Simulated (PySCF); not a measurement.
Zero-point energy (kcal/mol) of eight silicon and germanium compounds: PBE-D3(BJ) beside PBE0-D3(BJ), computed with PySCF for isolated molecules in the bases named; differences from unrounded values. The eight are the first of their class met in an unordered collection, after screening for sound electronic states; none was chosen by its value. Each level has its own optimised geometry.

```tsv
molecule	basis	PBE0-D3(BJ)
CH3FO2Si, SMILES F[SiH2]C(=O)O	def2-SVP	28.07
C3H6FNSi, SMILES C#C[C@H](N)[SiH2]F	def2-SVP	52.93
C2H10GeSi, SMILES C[SiH]([GeH3])C	def2-SVP	66.30
Si(Cl)2(Me)(NH2) (CH5Cl2NSi), SMILES [Si](Cl)(Cl)(C)N	def2-SVP	42.01
CH₇ClFNSi₂, SMILES N([Si@@](Cl)(C)F)[SiH3]	def2-SVP	52.68
C₂H₇ClO₂Si, SMILES OCC[Si@H](O)Cl	def2-SVP	60.50
Si(H)2(Me)(OAc) (C3H8O2Si), SMILES C[SiH2]OC(C)=O	def2-SVP	66.76
C2H4BClO2Si, SMILES OB(O)C#C[SiH2]Cl	def2-SVP	40.38
```

Question: Estimate the PBE-D3(BJ) values and say how PBE-D3(BJ) differs from PBE0-D3(BJ) over the set. (An estimate is asked for; the answer gives what the named calculation found.)

Answer: 
```
molecule                                               PBE-D3(BJ)  difference
-----------------------------------------------------  ----------  ----------
CH3FO2Si, SMILES F[SiH2]C(=O)O                              26.86       -1.21
C3H6FNSi, SMILES C#C[C@H](N)[SiH2]F                         50.98       -1.95
C2H10GeSi, SMILES C[SiH]([GeH3])C                           64.22       -2.08
Si(Cl)2(Me)(NH2) (CH5Cl2NSi), SMILES [Si](Cl)(Cl)(C)N       40.73       -1.28
CH₇ClFNSi₂, SMILES N([Si@@](Cl)(C)F)[SiH3]                  50.99       -1.69
C₂H₇ClO₂Si, SMILES OCC[Si@H](O)Cl                           58.33       -2.17
Si(H)2(Me)(OAc) (C3H8O2Si), SMILES C[SiH2]OC(C)=O           64.48       -2.27
C2H4BClO2Si, SMILES OB(O)C#C[SiH2]Cl                        38.88       -1.49
```
PBE-D3(BJ) lies below PBE0-D3(BJ) in 8 and above it in 0 of the eight; the mean signed difference is -1.77 and the largest -2.27 kcal/mol.
